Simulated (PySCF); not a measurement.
**Question.** Give a PBE0-D3(BJ)/def2-SVP geometry of Au(pzH)(OH) (`[OH][Au]<-[n]1ccc[nH]1`). (Singlet state.)

**Answer.** 
Z-matrix in Å and degrees, rows numbered from 1:
```
Au
N   1  2.0324
C   2  1.3315  1  130.97
C   3  1.4045  2  110.14  1  -179.54
C   4  1.3836  3  104.88  2     0.10
N   2  1.3336  1  122.69  3  -179.34
H   3  1.0875  2  119.81  1     0.60
H   4  1.0863  3  127.74  2  -179.92
H   5  1.0875  4  131.79  3  -179.99
H   6  1.0130  2  119.01  1    -0.91
O   1  1.9454  2  176.74  3   -98.40
H  11  0.9642  1  108.13  3    90.79
```

Au1 (gold bonded to N and O) is almost linear (angle 176.7°). N6 (nitrogen bonded to C, N and H) is planar (angles 129.1°, 119.0° and 111.9°, sum 360.0°, 0.00 Å off the plane of its three neighbours). N2 (nitrogen bonded to Au, C and N) is planar (angles 131.0°, 122.7° and 106.3°, sum 360.0°, 0.00 Å off the plane of its three neighbours). The C–C distances run from 1.384 Å (C4–C5) to 1.405 Å (C3–C4), a spread of 0.021 Å.

The calculation used PySCF 2.14.0, PBE0-D3(BJ)/def2-SVP geometry optimisation, gas phase, def2 core potentials past Kr.

No frequency check. Torsions: Au1–N2–C3–C4 180°, Au1–N2–N6–C5 180°, N2–C3–C4–C5 0°, C3–C4–C5–N6 0°, C4–C5–N6–N2 0°.

The run took 2.2 min on an Arm Neoverse V1 with one thread, no GPU, shared host, and the process peaked at 0.55 GiB of memory. This is the geometry optimisation.
